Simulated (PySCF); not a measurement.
B(F)(Me)(SiH3) (CH6BFSi), SMILES CB(F)[SiH3]. Heavy atoms are numbered as in [B:1]([F:2])([CH3:3])[SiH3:7]. Hydrogens are named by the atom that carries them.

Geometry optimised at r2SCAN-D4/def2-SVP. The geometry has at least one imaginary mode, so it is a saddle point at that level.

Level of theory: B3LYP/def2-TZVP (PySCF).

Atomic charges (e), one atom of each kind:

```json
[
 {"atom": "B1", "Löwdin": "-0.73", "IAO": "0.34", "meta-Löwdin": "0.31"},
 {"atom": "F2", "Löwdin": "0.32", "IAO": "-0.30", "meta-Löwdin": "-0.28"},
 {"atom": "C3 (CH3)", "Löwdin": "-0.27", "IAO": "-0.59", "meta-Löwdin": "-0.47"},
 {"atom": "H on C3", "Löwdin": "0.16", "IAO": "0.17", "meta-Löwdin": "0.14"},
 {"atom": "Si7 (SiH3)", "Löwdin": "0.31", "IAO": "0.41", "meta-Löwdin": "0.30"},
 {"atom": "H on Si7", "Löwdin": "-0.03", "IAO": "-0.12", "meta-Löwdin": "-0.09"}
]
```

Give the Mayer and Wiberg (Löwdin basis) orders of the bonds. (The exact figures need the calculation; the answer reports its results.)


```tsv
bond	Mayer	Wiberg
B1–F2	1.21	2.07
B1–C3	1.02	1.39
B1–Si7	0.93	1.12
```
